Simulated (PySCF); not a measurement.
# molecular n-dopants and donors: computed trends

3 gas-phase species were relaxed and their properties computed with PBE0-D3(BJ)/def2-SVP // B3LYP-D3(BJ)/def2-SVP (PySCF). The level after // gave the geometry. Delta-SCF ions had no search for a lower state. Excitations are Tamm–Dancoff values on a coarser integration grid. The basis has no diffuse functions, so Rydberg states are missing or too high.

Orbital energies are measured against the vacuum level. The ionisation energy is E(N − 1) − E(N) at the parent's geometry. Excitations are measured from the ground state at its geometry.

A: TTF `C1=CSC(=C2SC=CS2)S1` (14 atoms, charge 0, multiplicity 1)
B: dihydrodimethylphenazine `CN1c2ccccc2N(C)c2ccccc21` (30 atoms, charge 0, multiplicity 1)
C: dipyranylidene `C1=CC(=C2C=COC=C2)C=CO1` (20 atoms, charge 0, multiplicity 1)

| species | HOMO (eV) | LUMO (eV) | HOMO–LUMO gap (eV) | vertical ionisation energy (Delta-SCF) (eV) | S1 excitation (TDA) (eV) | T1 excitation (TDA) (eV) | hole reorganisation energy (four-point) (eV) |
|---|---|---|---|---|---|---|---|
| A | -4.78 | -0.72 | 4.05 | 6.43 | 2.76 | 2.48 | 0.277 |
| B | -4.76 | -0.13 | 4.62 | 6.18 | 3.59 | 2.94 | 0.334 |
| C | -4.56 | -0.68 | 3.89 | 6.22 | 3.16 | 1.93 | 0.371 |

The HOMO runs from -4.78 eV (A) to -4.56 eV (C), a spread of 0.22 eV. The LUMO runs from -0.72 eV (A) to -0.13 eV (B), a spread of 0.59 eV. The HOMO–LUMO gap runs from 3.89 eV (C) to 4.62 eV (B), a spread of 0.73 eV. The vertical ionisation energy (Delta-SCF) runs from 6.18 eV (B) to 6.43 eV (A), a spread of 0.25 eV. The S1 excitation (TDA) runs from 2.76 eV (A) to 3.59 eV (B), a spread of 0.83 eV. The vertical ionisation energy (Delta-SCF) plus ε(HOMO) averages 1.58 eV, a measure of how far orbital energies of this functional are from removal energies.

PBE-D3(BJ)/def2-SVP // B3LYP-D3(BJ)/def2-SVP (PySCF) minus the first level at the same geometries, species by species (eV):

```
species  HOMO–LUMO gap  vertical ionisation energy (Delta-SCF)  S1 excitation (TDA)
-------  -------------  --------------------------------------  -------------------
A                -1.89                                   -0.26                -0.49
B                -1.74                                   -0.16                -0.48
C                -1.53                                   -0.12                -0.52
```

The mean shift of the HOMO–LUMO gap is -1.72 eV. The mean shift of the vertical ionisation energy (Delta-SCF) is -0.18 eV. The mean shift of the S1 excitation (TDA) is -0.50 eV. Orbital gaps move far more with the share of exact exchange than differences of total energies do.

Limits: lone species in the gas phase, one start for each with no search for lower structures at the DFT level, no frequency check at the DFT level, no zero-point, thermal or spin–orbit terms unless named.

Codes: PySCF.
